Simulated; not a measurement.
Ideal-gas functions of CH5AlOSi (`O[SiH]1[CH2][AlH]1`) at 500 K and 1 bar, from a frequency run at PBE0-D4/def2-TZVP.

Molar mass 88.12 g/mol, point group C1 (symmetry number 1), electronic degeneracy 1, moments of inertia 47.253, 183.519, 202.947 u Å². Harmonic wavenumbers (cm⁻¹, unscaled): 26, 156, 213, 323, 377, 413, 447, 554, 620, 741, 776, 817, 837, 857, 927, 1345, 1916, 2170, 2976, 3150, 3917.

Use S(trans) = R[1.5 ln M + 2.5 ln T − 1.1517]; rotational temperatures θ = 24.2544 K / I; S(rot) = R[ln(√π/σ · √(T³/θAθBθC)) + 1.5]; for each mode x = 1.438777 ν̃/T, S = R[x/(eˣ − 1) − ln(1 − e⁻ˣ)] and H = RT x/(eˣ − 1); 1 cm⁻¹ = 0.0119627 kJ/mol; R = 8.31446 J/(mol·K).

Question: By hand: the entropy, in J/(mol·K).

Answer: Translation 175.5. Rotation: θ = 0.5133, 0.1322, 0.1195 K, giving 114.8. Vibration, mode by mode: 29.87, 15.04, 12.51, 9.22, 8.03, 7.35, 6.77, 5.27, 4.52, 3.43, 3.17, 2.89, 2.76, 2.64, 2.25, 0.86, 0.22, 0.12, 0.02, 0.01, 0.00, in all 117.0. Electronic 0.0. Sum 407.3 J/(mol·K).

Question: By hand: H − E and G − E in kJ/mol, counted from the electronic energy.

Answer: Zero-point energy ½ × 23558 × 0.0119627 = 140.9; thermal vibration 29.1; translation, rotation and pV give 4 RT = 16.6. H − E = 186.6 kJ/mol, and G − E = 186.6 − 500 × 407.3/1000 = -17.0 kJ/mol.

Vibration gives 29 % of the entropy, 29.9 J/(mol·K) of it from the mode under 150 cm⁻¹: soft modes count most, and the harmonic formula is weakest for them. The sum counts one conformer and one mirror image; others add a mixing term.

Wall-clock times of runs on this molecule (9 atoms): PBE0-D4/def2-TZVP relaxation, 83 s; PBE0-D4/def2-TZVP vibrational analysis, 1.7 min. They ran on 2 threads of Intel Xeon Platinum 8488C. The hosts were shared with other jobs. The program was a development build.
